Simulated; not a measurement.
Reactions of `[SiH3][CH2][AlH][Cl]`.

Isolated molecules relaxed with PBE0-D4/def2-TZVP; ΔE leaves out vibrations. CCSD(T)/CBS is the MP2 limit (def2-TZVPP, def2-QZVPP) plus CCSD(T) − MP2 in def2-TZVPP, frozen cores. This one scheme is used for every species. For Br outer-core shells are correlated without core-valence functions, which leaves a few kJ/mol of doubt a bond. Scalar relativity is left out up to krypton. Each species was taken in one conformer, which may not be the lowest. Close contacts that the SMILES don't draw, and that count in the energies: Al···Cl 2.46 Å in `Cl[CH2][AlH][Cl]`; H···Al 1.99 Å in `B[NH][AlH][Cl]`; Cl···Al 2.50 Å in `[SiH3][CH2][AlH][SiH2]Cl`.

| reaction | CCSD/CBS(def2) (eV) | MP2/CBS(def2) (eV) | CCSD(T)/CBS(def2) (eV) |
| --- | --- | --- | --- |
| `[SiH3][CH2][AlH][Cl]` + H₂ → `C[SiH3]` + `[AlH2][Cl]` | -0.07 | 0.05 | -0.02 |
| `[SiH3][CH2][AlH][Cl]` → `[CH3][AlH][Cl]` + `[SiH2]` | 2.50 | 2.76 | 2.55 |
| `[SiH3][CH2][AlH][Cl]` + HCl → `Cl[CH2][AlH][Cl]` + SiH₄ | 0.79 | 0.82 | 0.78 |
| `[SiH3][CH2][AlH][Cl]` + `C[SiH2]O` → `C[SiH2]O[SiH3]` + `[CH3][AlH][Cl]` | -1.04 | -1.00 | -1.00 |
| `[SiH3][CH2][AlH][Cl]` + `BN` → `B[NH][AlH][Cl]` + `C[SiH3]` | -0.62 | -0.63 | -0.63 |
| `[SiH3][CH2][AlH][Cl]` + NH₃ → `[NH2][AlH][Cl]` + `C[SiH3]` | -0.88 | -0.86 | -0.86 |
| `[SiH3][CH2][AlH][Cl]` + HBr → `[SiH3][CH2][AlH][Br]` + HCl | -0.02 | -0.03 | -0.02 |
| `[SiH3][CH2][AlH][Cl]` + `[SiH3]Cl` → `[SiH3][CH2][AlH][SiH2]Cl` + HCl | 1.86 | 1.88 | 1.79 |
| `[SiH3][CH2][AlH][Cl]` + H₂O → `[OH][AlH][Cl]` + `C[SiH3]` | -1.32 | -1.31 | -1.30 |
| `[SiH3][CH2][AlH][Cl]` → `[CH3][Al]([SiH3])[Cl]` | 0.02 | 0.10 | 0.02 |

Largest T1 diagnostic: 0.014, for `[SiH2]`.

Wall-clock times of runs on species here (2 to 13 atoms): PBE0-D4/def2-TZVPP single point (22 runs), 0.05 to 8.5 s each; PBE0-D4/def2-TZVP vibrational analysis (20 runs), 0.15 s to 6.1 min each. They ran on 2 to 4 threads of various AMD EPYC, Arm Neoverse and Intel Xeon processors (where recorded). Some hosts were shared, and the program was a development build.
